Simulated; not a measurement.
All-electron atom: S V in [He] 2s2 2p4 3s2 3d2 (not the ground configuration). Method: Dirac Kohn-Sham, XLYP, spin-unpolarised, spherical densities, finite nucleus; open shells fill j = l - 1/2 first; Fermi nuclear charge, rms radius 3.2611 fm; computed with a radial shooting solver on a logarithmic mesh with Libxc functionals.

Spin-orbit splittings of the eigenvalues, e(l+1/2) - e(l-1/2), with zeta = 2 splitting/(2l+1) and mean radii in bohr:

shell,occ.,splitting (eV),zeta (eV),<r> j=l-1/2,<r> j=l+1/2
2p,4,1.472,0.9812,0.4091,0.4110
3p,0,0.2062,0.1375,1.389,1.393
3d,2,0.02272,0.009088,1.462,1.463

Cost: the calculation behind this took 0.07 s (wall time) on one thread (processor not recorded).
